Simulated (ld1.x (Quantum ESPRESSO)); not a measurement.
# Ranking TM semilocal potentials for Fr

All share these settings but for the change named:

```
Element                 : Fr
Generator               : ld1.x (Quantum ESPRESSO) 7.5
Type                    : norm-conserving Troullier–Martins (semilocal form)
Functional              : PBE
Relativity              : scalar-relativistic
Frozen core             : [Rn]
Valence charge          : 1
Reference configuration : 7s1 7p0
Partial waves           : 7s (bound): rc 3.75 bohr; 7p (bound, empty): rc 4.10 bohr; 5f channel at 0.05 Ry: rc 4.25 bohr; 6d channel at 0.2 Ry: rc 4.25 bohr
Local potential         : the d channel
Core correction         : Bessel-smoothed model core, default radius (core density twice the valence density)
```

Test errors are all-electron minus pseudo excitation energies from the reference, over 7s0.5 7p0; 7s0 7p1. None of these files shows a bound ghost.

The base gives 4.0 meV.

Of 12 variants that were run, those that failed, showed a ghost or another fault, or gave nearly equal values are left out.

A variant can come out equal or close to the base, since the largest error may sit in a test that the change hardly touches while other tests move.

Rank these variants by their largest absolute test error, smallest first.
A. all radii but the core radius scaled by about 1.09 (s 4.08, p 4.46, d 4.62, f 4.62 bohr)
B. wave 5f channel at 0.05 Ry: rc 4.25 bohr becomes 5f channel at 0.05 Ry: rc 6.06 bohr
C. core correction Bessel-smoothed model core inside 2.90 bohr

B (4.0 meV), C (5.3 meV), A (7.5 meV).

Cost: 4 timed runs behind this took 0.79 to 0.8 s of wall time each, on one thread (processor not recorded).
